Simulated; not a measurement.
Results of a calculation; reference values are marked as such.
Db+, configuration [Rn] 5f14 6d2 7s2 (the NIST ground configuration).

Code: a radial shooting solver on a logarithmic mesh with Libxc functionals. Model: scalar-relativistic Kohn-Sham, r2SCAN, spin-polarised, spherical densities, finite nucleus; open shells are filled with parallel spins first (spin-orbit coupling, left out, can overturn this in heavy ions); meta-GGA in the generalised Kohn-Sham scheme; Fermi nuclear charge, rms radius 5.96 fm (estimated from 0.836 A^(1/3) + 0.57 fm).

Energy parts (Ry):
| part | energy |
|---|---|
| total | -78905.7870 |
| kinetic | 99323.4335 |
| electron-nucleus | -205661.4846 |
| Hartree | 28638.2172 |
| exchange-correlation | -1205.9531 |

Orbitals (lengths in bohr, moments of r in powers of bohr):
orbital  occ.  eigenvalue (Ry)       <r^4>      <r^2>
1s up       1        -11892.37   9.321e-08  0.0001756
1s down     1        -11892.37   9.321e-08  0.0001756
2s up       1        -2350.669  0.00001185   0.002574
2s down     1        -2350.665  0.00001185   0.002574
2p up       3        -1842.216  0.00001277   0.002515
2p down     3        -1842.212  0.00001277   0.002515
3s up       1        -619.6639   0.0004174    0.01659
3s down     1        -619.6641   0.0004174    0.01659
3p up       3        -482.1751   0.0005657    0.01900
3p down     3        -482.1752   0.0005657    0.01900
3d up       5        -386.6152   0.0004489    0.01608
3d down     5        -386.6134   0.0004489    0.01608
4s up       1        -171.0811    0.007924    0.07460
4s down     1        -171.0789    0.007924    0.07460
4p up       3        -126.3492     0.01199    0.09102
4p down     3        -126.3477     0.01199    0.09102
4d up       5        -89.75283     0.01467    0.09830
4d down     5        -89.75056     0.01467    0.09830
4f up       7        -54.02259     0.01417    0.09110
4f down     7        -54.02039     0.01417    0.09109
5s up       1        -41.57350      0.1243     0.2990
5s down     1        -41.56610      0.1244     0.2991
5p up       3        -27.11074      0.2164     0.3910
5p down     3        -27.10545      0.2165     0.3911
5d up       5        -14.23053      0.3988     0.5171
5d down     5        -14.22696      0.3982     0.5170
5f up       7         -2.42050       1.810     0.9665
5f down     7         -2.40345       1.726     0.9510
6s up       1         -6.94159       2.780      1.391
6s down     1         -6.91001       2.709      1.377
6p up       3         -3.46669       7.633      2.252
6p down     3         -3.38372       7.346      2.208
6d up       2         -0.83117       61.78      5.926
6d down     0         -0.70950       70.57      6.229
7s up       1         -1.03328       124.3      9.178
7s down     1         -0.94348       147.2      9.927
7p up       0         -0.48190       492.1      17.91
7p down     0         -0.43006       423.6      16.99

The highest occupied level is 6d up at -11.309 eV. The density falls to 0.001 e/bohr^3 at r = 4.51 bohr. Spin moment in Bohr magnetons: 2. The spin density at the nucleus is 30.10 e/bohr^3 (1s 0.51, 2s -3.75, 3s 2.09, 4s 3.55, 5s 1.08, 6s -73.35, 7s 99.97).

Timing: the run behind this took 0.51 s of wall time on one thread (processor not recorded).
